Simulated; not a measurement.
Reactions of FH$_{5}$SiSn (`F[SiH2][SnH3]`).

Calculated with an electronic-structure code (gas phase, PBE0-D4/def2-TZVP geometries, no zero-point term in ΔE). CBS: MP2 limit from def2 TZ/QZ plus the TZ coupled-cluster correction, frozen cores. This one scheme is used for every species. DFT in def2-TZVPP. Elements past krypton have def2 core potentials. For I, Se, Sn outer-core shells are correlated without core-valence functions, which leaves a few kJ/mol of doubt a bond. Scalar relativity is left out up to krypton. One conformer a species, not always the lowest.

```csv
reaction,B2PLYP (eV),CCSD(T)/CBS(def2) (eV)
`F[SiH2][SnH3]` + HCl → `[Cl][SnH3]` + `F[SiH3]`,-0.81,-0.77
`F[SiH2][SnH3]` + `C#CC` → `CC#[C][SnH3]` + `F[SiH3]`,-0.05,-0.03
`F[SiH2][SnH3]` + CH₃OH → `C[O][SnH3]` + `F[SiH3]`,-0.01,0.01
`F[SiH2][SnH3]` + CH₄ → `C[SiH2][SnH3]` + H–F,1.39,1.26
`F[SiH2][SnH3]` + `FCS` → `FC[S][SnH3]` + `F[SiH3]`,-0.43,-0.45
`F[SiH2][SnH3]` + `BN` → `BN[SiH2]F` + `[SnH4]`,-0.46,-0.43
`F[SiH2][SnH3]` + `C#CO` → `C#CO[SiH2]F` + `[SnH4]`,-0.98,-0.92
`F[SiH2][SnH3]` + `B[SeH]` → `B[Se][SiH2]F` + `[SnH4]`,-0.43,-0.43
`F[SiH2][SnH3]` + `CN[SiH](O)O` → `CN([SiH2]F)[SiH](O)O` + `[SnH4]`,-0.59,-0.59
`F[SiH2][SnH3]` + HI → `F[SiH2]I` + `[SnH4]`,-0.73,-0.72
```

Largest T1 diagnostic: 0.013, for `[SnH4]`.

Wall-clock times of runs on species here: PBE0-D4/def2-TZVP vibrational analysis (19 runs), 1.2 s to 4.3 min each. They ran on 2 to 4 threads of various AMD EPYC, Arm Neoverse and Intel Xeon processors (where recorded). Some shared hosts; development build.
